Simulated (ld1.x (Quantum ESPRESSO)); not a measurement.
Logarithmic derivatives: B, PAW

ld1.x (Quantum ESPRESSO) 7.5 input, shortened:

```
&input
   title='B', zed=5., rel=1, dft='PBE', iswitch=3,
   config='[He] 2s1 2p0'
 /
 &inputp
   pseudotype=3, lpaw=.true., tm=.true., lloc=-1, rcloc=1.40,
   nlcc=.true., new_core_ps=.true., rcore=1.05,
   which_augfun='PSQ', rmatch_augfun_nc=.true.
 /
4
2S  1  0   1.00   0.00  1.00  1.20  0.0
2S  1  0   0.00  -1.95  1.00  1.20  0.0
2P  2  1   0.00   0.00  2.85  3.45  0.0
2P  2  1   0.00  -1.25  2.85  3.45  0.0
 &test
   configts(1)='2s1 2p0'
 /
```

The phase is arctan(r·u′/u) with u = r·R(r), unwrapped; energies in Ry, scanned from -4 to 5 Ry. A pole is an energy at which the radial function vanishes at the test radius. The pseudo phase is shifted by a multiple of π to meet the all-electron one at the reference energy, and phase errors are pseudo minus all-electron; the curves can meet again beyond the range given. Levels narrower than the energy grid can be missing from the lists of poles.

Question: For each channel, where are the poles, and over which energies does the pseudopotential scatter like the atom?

Answer:

```
channel  radius (bohr)  reference energy (Ry)  poles, all-electron      poles, pseudo  unbroken range about the reference energy with phases within 0.05 rad  phase error 1 Ry above the reference energy (rad)
      s           3.75                  -2.31    -2.27, 0.56, 4.71  -2.27, 0.56, 4.63                                                              below 2.3                                             -0.000
      p           3.75                  -1.87    -1.83, 0.59, 4.26       -1.67, -1.11                                                           -1.9 to -1.9                                             -2.797
```

The ghost test of this file was not conclusive. Its overlap operator is not positive definite in a basis up to 400 Ry (lowest eigenvalue p -5.63), so the file is unfit for use: the generalised eigenproblem breaks down once the basis is large enough, and its test numbers describe a broken file.

Phases in the s channel:

```
E (Ry)  all-electron  pseudo
 -4.00         1.407   1.407
 -3.52         1.388   1.388
 -3.04         1.359   1.359
 -2.56         1.272   1.272
 -2.08        -1.761  -1.761
 -1.60        -1.887  -1.887
 -1.12        -2.133  -2.133
 -0.64        -3.494  -3.495
 -0.16        -4.468  -4.469
  0.32        -4.661  -4.661
  0.80        -4.755  -4.755
  1.28        -4.837  -4.838
  1.76        -4.966  -4.970
  2.24        -5.441  -5.473
  2.72        -7.281  -7.312
  3.20        -7.652  -7.661
  3.68        -7.757  -7.763
  4.16        -7.811  -7.816
  4.64        -7.849  -7.854
```

The calculation behind this needed 3.6 s (wall time) on one thread (processor not recorded).
